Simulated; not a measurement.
Correlation energies from several functionals, in hartree. Species: Cr [Ar] 3d5 4s1; Rf3+ [Rn] 5f14 7s1; Yb2+ [Xe] 4f14; Lu2+ [Xe] 4f14 6s1; Mn [Ar] 3d5 4s2. Calculated with a radial shooting solver on a logarithmic mesh with Libxc functionals: non-relativistic Kohn-Sham, r2SCAN, spin-polarised, spherical densities, point nucleus; meta-GGA in the generalised Kohn-Sham scheme. Every spin shell is full or empty, so the densities are truly spherical. Functionals are evaluated on that one density, not self-consistently.

functional,Cr,Rf3+,Yb2+,Lu2+,Mn
PW92,-1.9384,-11.073,-7.0485,-7.1398,-2.0520
VWN5,-1.9482,-11.116,-7.0782,-7.1699,-2.0620
PBE,-0.98538,-6.6681,-4.0981,-4.1421,-1.0429
P86,-1.1186,-7.4581,-4.6095,-4.6628,-1.1918
AM05,-1.7768,-10.497,-6.6238,-6.7108,-1.8797
revTPSS,-1.0043,-6.7071,-4.1331,-4.1760,-1.0689
r2SCAN,-1.0006,-6.7304,-4.1658,-4.2164,-1.0645
B95,-1.1552,-8.3677,-5.0841,-5.1483,-1.2334

Cost: 5 timed runs behind this needed 0.24 to 0.49 s of wall time each (median 0.4 s), on one thread (processor not recorded).
